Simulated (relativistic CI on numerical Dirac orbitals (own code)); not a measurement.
Line list: Electric-dipole lines, Rf46+

Computed by Dirac-Coulomb-Breit CI, KLI orbitals optimised for each configuration, model QED (radiative potential, 1s self-energy scaled to tabulated hydrogen-like ionisation energies), unscaled Slater integrals (own radial code, finite nucleus).

Configurations in the expansion (outside the closed core [Ar] 3d10): 4s2.4p6.4d10.4f12, 4s2.4p6.4d9.4f13, 4s2.4p6.4d10.4f11.5s, 4s2.4p6.4d8.4f14, 4s2.4p6.4d10.4f10.5s2, 4s2.4p6.4d10.4f11.5p, 4s2.4p5.4d10.4f13, 4s2.4p6.4d10.4f10.5s.5p, 4s2.4p6.4d9.4f12.5s, 4s2.4p4.4d10.4f14, 4s.4p6.4d10.4f13, 4s2.4p6.4d8.4f13.5s, 4s2.4p6.4d10.4f11.5f, 4s2.4p6.4d10.4f11.6p, 4p6.4d10.4f14, 4s.4p6.4d9.4f14. Levels of other configurations are missing.

```csv
λ vac (Å),Lower,Upper,A (s⁻¹),E lower (10³ cm⁻¹),E upper (10³ cm⁻¹)
23.519,4s2.4p6.4d10.4f12 3H_4 [11],4s2.4p6.4d9.4f13 3G°_3 [196],7.63e+12,403.9,4655.7
23.813,4s2.4p6.4d10.4f12 1I_6 [9],4s2.4p6.4d9.4f13 1H°_5 [193],7.11e+12,283.2,4482.5
23.840,4s2.4p6.4d10.4f12 1G_4 [6],4s2.4p6.4d9.4f13 3D°_3 [191],3.01e+12,212.7,4407.3
23.870,4s2.4p6.4d10.4f12 3F_3 [7],4s2.4p6.4d9.4f13 3D°_3 [191],1.89e+12,218.0,4407.3
23.924,4s2.4p6.4d10.4f12 3H_5 [5],4s2.4p6.4d9.4f13 3G°_4 [188],4.34e+12,193.7,4373.5
23.948,4s2.4p6.4d10.4f12 3P_2 [8],4s2.4p6.4d9.4f13 3P°_2 [192],2.05e+12,269.6,4445.4
24.034,4s2.4p6.4d10.4f12 1G_4 [6],4s2.4p6.4d9.4f13 3G°_4 [188],1.46e+12,212.7,4373.5
24.152,4s2.4p6.4d10.4f12 3P_1 [10],4s2.4p6.4d9.4f13 3P°_2 [192],2.17e+12,304.9,4445.4
24.387,4s2.4p6.4d10.4f12 1D_2 [12],4s2.4p6.4d9.4f13 3F°_2 [195],4.27e+12,454.4,4555.0
24.465,4s2.4p6.4d10.4f12 3H_4 [11],4s2.4p6.4d9.4f13 3H°_4 [194],1.78e+12,403.9,4491.3
26.714,4s2.4p6.4d10.4f12 1D_2 [3],4s2.4p6.4d9.4f13 1P°_1 [115],2.07e+12,72.9,3816.3
26.752,4s2.4p6.4d10.4f12 3H_6 [1],4s2.4p6.4d9.4f13 3G°_5 [108],5.55e+12,0.0,3738.0
26.806,4s2.4p6.4d10.4f12 3F_4 [2],4s2.4p6.4d9.4f13 3D°_3 [110],3.81e+12,14.8,3745.4
26.968,4s2.4p6.4d10.4f12 3H_5 [5],4s2.4p6.4d9.4f13 3H°_5 [133],8.43e+11,193.7,3901.8
27.147,4s2.4p6.4d10.4f12 3F_3 [7],4s2.4p6.4d9.4f13 3D°_2 [132],2.44e+12,218.0,3901.6
27.163,4s2.4p6.4d10.4f12 3P_2 [8],4s2.4p6.4d9.4f13 3D°_1 [149],2.58e+12,269.6,3951.1
27.291,4s2.4p6.4d10.4f12 1G_4 [6],4s2.4p6.4d9.4f13 3F°_3 [127],2.27e+12,212.7,3876.9
27.330,4s2.4p6.4d10.4f12 3F_3 [7],4s2.4p6.4d9.4f13 3F°_3 [127],1.30e+12,218.0,3876.9
27.331,4s2.4p6.4d10.4f12 3H_5 [5],4s2.4p6.4d9.4f13 3G°_4 [119],2.32e+12,193.7,3852.5
27.474,4s2.4p6.4d10.4f12 1G_4 [6],4s2.4p6.4d9.4f13 3G°_4 [119],9.55e+11,212.7,3852.5
27.634,4s2.4p6.4d10.4f12 1I_6 [9],4s2.4p6.4d9.4f13 3H°_5 [133],1.71e+12,283.2,3901.8
27.743,4s2.4p6.4d10.4f12 1D_2 [3],4s2.4p6.4d9.4f13 1D°_2 [104],3.09e+12,72.9,3677.4
27.884,4s2.4p6.4d10.4f12 3F_4 [2],4s2.4p6.4d9.4f13 3F°_4 [98],2.25e+12,14.8,3601.1
27.922,4s2.4p6.4d10.4f12 3H_6 [1],4s2.4p6.4d9.4f13 3H°_6 [94],9.59e+11,0.0,3581.4
44.528,4s2.4p6.4d10.4f11.5s 5I°_8 [14],4s2.4p6.4d10.4f11.5p 5I_8 [200],9.98e+11,2827.0,5072.8
44.838,4s2.4p6.4d10.4f11.5s 5I°_8 [14],4s2.4p6.4d10.4f11.5p 5K_9 [198],1.67e+12,2827.0,5057.3
44.959,4s2.4p6.4d10.4f11.5s 3I°_7 [15],4s2.4p6.4d10.4f11.5p 5I_8 [200],6.14e+11,2848.6,5072.8
45.015,4s2.4p6.4d10.4f11.5s 3I°_7 [15],4s2.4p6.4d10.4f11.5p 3H_6 [199],1.40e+12,2848.6,5070.0
129.28,4s2.4p6.4d10.4f11.5s 5I°_8 [14],4s2.4p6.4d10.4f11.5p 5H_7 [97],4.58e+10,2827.0,3600.5
130.69,4s2.4p6.4d10.4f11.5s 3I°_7 [15],4s2.4p6.4d10.4f11.5p 3K_8 [99],4.20e+10,2848.6,3613.7
```

Terms are leading LS components. Brackets give the number of a level in order of energy, since labels repeat. The list gives strong lines, with weight on those to low levels, without lines whose two gauges differ by over a factor of 2.5, among the lowest 200 of 2843 levels, so that lines to higher ones, which can be the strongest, are missing. Levels whose partners in the same complex of configurations lie outside the list can be far off, and so can their lines. Rates are taken at the computed energies, electric ones in the length gauge.

At this charge energies of transitions that change n are usually good to better than 1 %, and those within a shell (Δn = 0) to a few per cent.

LS names give the leading component of a level, which can be under half, so a name can repeat, a term be missing and a line seem to break the LS rules.

The calculation behind this needed 2.4 s (wall time) on one thread (processor not recorded).
